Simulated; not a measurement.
Nudged elastic band run: BClH5NOSi

input.yaml

```yaml
crystal:
  periodic: [false, false, false]
  atoms:
    - { symbol: "N", position_ang: [-0.674703, 1.394676, 1.516987] }
    - { symbol: B, position_ang: [-0.299793, 0.213871, 0.877978] }
    - { symbol: O, position_ang: [0.329142, 0.28759, -0.349107] }
    - { symbol: Si, position_ang: [0.758818, -0.900149, -1.409394] }
    - { symbol: Cl, position_ang: [-0.877399, -1.452953, -2.544031] }
    - { symbol: H, position_ang: [-1.132859, 1.410567, 2.41527] }
    - { symbol: H, position_ang: [-0.516007, 2.305601, 1.106266] }
    - { symbol: H, position_ang: [-0.521258, -0.857068, 1.400383] }
    - { symbol: H, position_ang: [1.78356, -0.344458, -2.319608] }
    - { symbol: H, position_ang: [1.233599, -2.108777, -0.691843] }
basis:
  gaussian: { orbitals: def2-SVP }
hamiltonian:
  xc: r2scanh
  dispersion: d4
neb:
  order_check: false
  images: 9
  f_tol: 0.05
  max_iterations: 51
  initial_path: idpp
  max_displacement: 0.02
  optimiser: fire
  final_atoms:
    - { symbol: "N", position_ang: [-0.75395617, 1.0892823, 1.71887572] }
    - { symbol: B, position_ang: [-0.14724557, 0.8060388, 0.49560458] }
    - { symbol: O, position_ang: [0.11658544, -0.50869325, 0.16902647] }
    - { symbol: Si, position_ang: [0.68041025, -1.19133179, -1.22172161] }
    - { symbol: Cl, position_ang: [-0.89797485, -1.5969761, -2.49122286] }
    - { symbol: H, position_ang: [-0.96972149, 2.02697145, 2.02066449] }
    - { symbol: H, position_ang: [-1.02177552, 0.36247824, 2.36971286] }
    - { symbol: H, position_ang: [0.14978578, 1.70615197, -0.25935621] }
    - { symbol: H, position_ang: [1.60260815, -0.26982166, -1.93016697] }
    - { symbol: H, position_ang: [1.32438397, -2.47519995, -0.86851547] }
```

Command:

```bash
$ dft run input.yaml --threads 2 --pin off --max-ram 3072MiB --backend cpu --events-out ev --progress --plain --runs-dir out
```

Output, in part (warnings, iteration lines, the closing report on the highest movable image, with atoms numbered from 0):

```
NEB end point (image 0): max|allowed force component| = 1.368e-2 eV/Å (the criterion of neb.relax_end_points is 1.000e-2)
NEB end point (image 10): max|allowed force component| = 1.444e-2 eV/Å (the criterion of neb.relax_end_points is 1.000e-2)
NEB iter   1: max|band force component| = 8.692e-1 eV/Å  barrier→ = 0.3439 eV  barrier← = 0.3435 eV  Δτ_max = 0.0150 Å  (281 SCF iters)
NEB iter   2: max|band force component| = 7.488e-1 eV/Å  barrier→ = 0.3008 eV  barrier← = 0.3004 eV  Δτ_max = 0.0200 Å  (268 SCF iters)
NEB iter   3: max|band force component| = 6.451e-1 eV/Å  barrier→ = 0.2569 eV  barrier← = 0.2565 eV  Δτ_max = 0.0117 Å  (254 SCF iters)
NEB iter   4: max|band force component| = 5.455e-1 eV/Å  barrier→ = 0.2342 eV  barrier← = 0.2338 eV  Δτ_max = 0.0200 Å  (251 SCF iters)
NEB iter   5: max|band force component| = 4.758e-1 eV/Å  barrier→ = 0.1995 eV  barrier← = 0.1991 eV  CI = image 5  Δτ_max = 0.0085 Å  (253 SCF iters)
NEB iter   6: max|band force component| = 3.973e-1 eV/Å  barrier→ = 0.1855 eV  barrier← = 0.1851 eV  CI = image 5  Δτ_max = 0.0163 Å  (243 SCF iters)
NEB iter   7: max|band force component| = 3.493e-1 eV/Å  barrier→ = 0.1623 eV  barrier← = 0.1619 eV  CI = image 5  Δτ_max = 0.0200 Å  (254 SCF iters)
NEB iter   8: max|band force component| = 2.988e-1 eV/Å  barrier→ = 0.1365 eV  barrier← = 0.1361 eV  CI = image 5  Δτ_max = 0.0058 Å  (253 SCF iters)
NEB iter   9: max|band force component| = 2.668e-1 eV/Å  barrier→ = 0.1290 eV  barrier← = 0.1286 eV  CI = image 5  Δτ_max = 0.0114 Å  (209 SCF iters)
NEB iter  10: max|band force component| = 2.485e-1 eV/Å  barrier→ = 0.1158 eV  barrier← = 0.1154 eV  CI = image 5  Δτ_max = 0.0167 Å  (223 SCF iters)
NEB iter  11: max|band force component| = 2.245e-1 eV/Å  barrier→ = 0.0982 eV  barrier← = 0.0978 eV  CI = image 5  Δτ_max = 0.0200 Å  (243 SCF iters)
NEB iter  12: max|band force component| = 1.944e-1 eV/Å  barrier→ = 0.0795 eV  barrier← = 0.0791 eV  CI = image 5  Δτ_max = 0.0037 Å  (245 SCF iters)
NEB iter  13: max|band force component| = 1.885e-1 eV/Å  barrier→ = 0.0760 eV  barrier← = 0.0756 eV  CI = image 5  Δτ_max = 0.0074 Å  (201 SCF iters)
NEB iter  14: max|band force component| = 1.769e-1 eV/Å  barrier→ = 0.0695 eV  barrier← = 0.0691 eV  CI = image 5  Δτ_max = 0.0107 Å  (200 SCF iters)
NEB iter  15: max|band force component| = 1.598e-1 eV/Å  barrier→ = 0.0607 eV  barrier← = 0.0603 eV  CI = image 5  Δτ_max = 0.0136 Å  (208 SCF iters)
NEB iter  16: max|band force component| = 1.378e-1 eV/Å  barrier→ = 0.0507 eV  barrier← = 0.0503 eV  CI = image 5  Δτ_max = 0.0160 Å  (223 SCF iters)
NEB iter  17: max|band force component| = 1.105e-1 eV/Å  barrier→ = 0.0407 eV  barrier← = 0.0403 eV  CI = image 5  Δτ_max = 0.0176 Å  (231 SCF iters)
NEB iter  18: max|band force component| = 8.947e-2 eV/Å  barrier→ = 0.0319 eV  barrier← = 0.0315 eV  CI = image 5  Δτ_max = 0.0200 Å  (237 SCF iters)
NEB iter  19: max|band force component| = 7.310e-2 eV/Å  barrier→ = 0.0249 eV  barrier← = 0.0245 eV  CI = image 5  Δτ_max = 0.0016 Å  (236 SCF iters)
NEB iter  20: max|band force component| = 7.303e-2 eV/Å  barrier→ = 0.0245 eV  barrier← = 0.0241 eV  CI = image 5  Δτ_max = 0.0032 Å  (176 SCF iters)
NEB iter  21: max|band force component| = 6.965e-2 eV/Å  barrier→ = 0.0238 eV  barrier← = 0.0234 eV  CI = image 5  Δτ_max = 0.0048 Å  (177 SCF iters)
NEB iter  22: max|band force component| = 6.322e-2 eV/Å  barrier→ = 0.0228 eV  barrier← = 0.0224 eV  CI = image 5  Δτ_max = 0.0061 Å  (190 SCF iters)
NEB iter  23: max|band force component| = 5.637e-2 eV/Å  barrier→ = 0.0217 eV  barrier← = 0.0213 eV  CI = image 5  Δτ_max = 0.0074 Å  (192 SCF iters)
NEB iter  24: max|band force component| = 4.788e-2 eV/Å  barrier→ = 0.0205 eV  barrier← = 0.0201 eV  CI = image 5  Δτ_max = 0.0200 Å  (197 SCF iters)
NEB iter  25: max|band force component| = 4.716e-2 eV/Å  barrier→ = 0.0194 eV  barrier← = 0.0190 eV  CI = image 4  Δτ_max = 0.0200 Å  (30 SCF iters)
NEB iter  26: max|band force component| = 4.463e-2 eV/Å  barrier→ = 0.0181 eV  barrier← = 0.0177 eV  CI = image 6  Δτ_max = 0.0000 Å  (267 SCF iters)
Total energy: -24686.29434855 eV, -907.2045843378 hartree
Atom 0 at    -0.586106     1.478743     1.496664 Å, force     0.001722    -0.006838    -0.001848 eV/Å
Atom 1 at    -0.619054     0.460096     0.543074 Å, force    -0.038908    -0.012325     0.000660 eV/Å
Atom 2 at     0.550099     0.025769    -0.045887 Å, force    -0.017848    -0.006489     0.005066 eV/Å
Atom 3 at     0.922078    -1.069868    -1.218944 Å, force     0.004497     0.003574    -0.002957 eV/Å
Atom 4 at    -0.555721    -2.503949    -1.404949 Å, force     0.005311     0.004482     0.011559 eV/Å
Atom 5 at    -1.427848     1.795671     1.953465 Å, force     0.017331     0.036322     0.003495 eV/Å
Atom 6 at     0.257432     1.945719     1.801363 Å, force     0.025306    -0.043218    -0.028133 eV/Å
Atom 7 at    -1.679777    -0.032987     0.241988 Å, force    -0.022936    -0.009230    -0.000299 eV/Å
Atom 8 at     1.048710    -0.391237    -2.530292 Å, force     0.010948     0.015479     0.005598 eV/Å
Atom 9 at     2.173287    -1.759057    -0.833581 Å, force     0.014576     0.018243     0.006859 eV/Å
Dipole moment:     0.122989     0.431052     0.262537 e Å
```

The forces met the threshold. The band force fell under the threshold earlier too, but the program's further tests of the path sent the band on. The order of the stationary point at the top wasn't checked.

Final band (atoms are numbered from 1 in the order of the input):

| image | path coordinate (Å) | energy (eV) | dihedral B2–O3–Si4–Cl5 (°) |
| --- | --- | --- | --- |
| 0 | 0.00 | 0.000 | 81 |
| 1 | 0.53 | 0.002 | 67 |
| 2 | 1.06 | 0.008 | 53 |
| 3 | 1.60 | 0.015 | 37 |
| 4 | 2.13 | 0.017 | 18 |
| 5 | 2.66 | 0.018 | -3 |
| 6 | 3.19 | 0.018 | -24 |
| 7 | 3.73 | 0.013 | -42 |
| 8 | 4.26 | 0.006 | -58 |
| 9 | 4.79 | 0.001 | -72 |
| 10 | 5.33 | 0.000 | -87 |

The run took 14 min on 2 threads of Arm Neoverse V1 (shared host), peak memory 0.26 GiB.
